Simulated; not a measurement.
Z-matrix (Å, degrees):
```
Si
C 1 1.892
Ge 1 2.702 2 47.3
C 1 1.892 2 94.6 3 -0.0
H 1 1.490 2 113.4 3 -118.0
H 1 1.490 2 113.4 3 117.9
H 2 1.090 1 115.6 3 115.8
H 2 1.090 1 115.6 3 -115.8
H 3 1.540 1 125.1 2 90.0
H 3 1.540 1 125.2 2 -90.0
H 4 1.090 1 115.6 2 -115.8
H 4 1.090 1 115.6 2 115.8
```

The species carries charge 0 and has multiplicity 1.

Question: List the B3LYP/def2-TZVPP orbital energies in eV. (An estimate is asked.)

Answer: the program gave: Occupied: -10850.03, -1798.75, -1354.40, -1205.30, -1205.30, -1205.29, -276.32, -276.32, -168.95, -143.27, -119.19, -119.19, -119.18, -98.59, -98.59, -98.58, -32.77, -32.76, -32.75, -32.71, -32.69, -19.67, -17.95, -14.26, -13.59, -11.78, -10.98, -10.90, -9.28, -8.83, -8.54, -7.99, -7.38. Lowest empty: -0.17, 0.41, 0.54, 1.18, 1.60, 2.05, 2.22, 2.50.

B3LYP here is the variant with VWN-RPA as its local correlation; programs differ in this.
